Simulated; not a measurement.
# Correcting a cheap level on fluorocarbon molecules

The atomisation enthalpy at 298 K in kJ/mol of 7 fluorocarbon molecules: x at B3LYP-D4/def2-TZVPP, y from tabulated heats of molecules and atoms (Active Thermochemical Tables, CRC Handbook of Chemistry and Physics). Shapes, held fixed at every level: PBE0-D4/def2-TZVP. Flexible molecules stand in one conformer, not always the lowest. Computed values hold a harmonic thermal term (PBE0-D4/def2-TZVP) and the atoms' spin-orbit lowering. Programs: an electronic-structure code.

```
                      molecule  x (kJ/mol)  y (kJ/mol)
       CHF3 (trifluoromethane)        1851        1869
     C2HF3 (trifluoroethylene)        2381        2378
   C2H4F2 (1,1-difluoroethane)        2959        2965
C2H3F3 (1,1,2-trifluoroethane)        2979           ?
C2H3F3 (1,1,1-trifluoroethane)        3059        3070
     C2HF5 (pentafluoroethane)        3128        3149
  C4F8 (octafluorocyclobutane)        5004        5045
```

Problem. Fit y = c + s·x to the known rows and predict y for C2H3F3 (1,1,2-trifluoroethane).

Solution. 
1. Means of the 6 rows: x = 3063.67, y = 3079.3.
2. Σ(Δx)² = 5716603, Σ(Δx·Δy) = 5777049, so the slope is 5777049/5716603 = 1.0106.
3. Intercept: 3079.3 − (1.0106) × 3063.67 = -16.8. The largest residual of the fit is 15.
4. C2H3F3 (1,1,2-trifluoroethane): -16.8 + 1.0106 × 2979 = 2994 kJ/mol.

The tabulated heats give 3057 kJ/mol, so the prediction is off by -63 kJ/mol, more than the largest residual. Uncorrected, B3LYP-D4/def2-TZVPP misses C2H3F3 (1,1,2-trifluoroethane) by -78 kJ/mol, and the other rows by 17 on average. With references in doubt, neither the misses nor the line can be laid on the level alone. Left out in turn, the other rows are missed by 15 kJ/mol on average, so the withheld one doesn't follow the line. The heats of C2H3F3 (1,1,1-trifluoroethane), C2HF5 (pentafluoroethane), C4F8 (octafluorocyclobutane) come from older tables and can be uncertain by 10 kJ/mol or more. The tabulated values of C2HF3, C2H3F3 (1,1,2-trifluoroethane) are in doubt (older tables, estimates, or at odds with other calculations) and kept here.

Wall times with 5 to 12 atoms in the input: B3LYP-D4/def2-TZVPP single point (7 runs), 0.85 to 6.5 s each on 2 to 4 threads, plus one NVIDIA H100 GPU for one of the runs; PBE0-D4/def2-TZVP vibrational analysis (7 runs), 11 s to 2 min each on 2 to 4 threads, plus one NVIDIA H100 GPU for one of the runs. They ran on 2 to 4 threads of various AMD EPYC and Arm Neoverse processors (where recorded), plus one NVIDIA H100 GPU for 2 of the runs. Launch command of the longest: `dft run in.yaml --threads 4 --pin off --events-out ev --progress --plain --max-ram 10444MiB`. This isn't a like-for-like benchmark. Some hosts and some GPUs were shared, and the program was a development build.
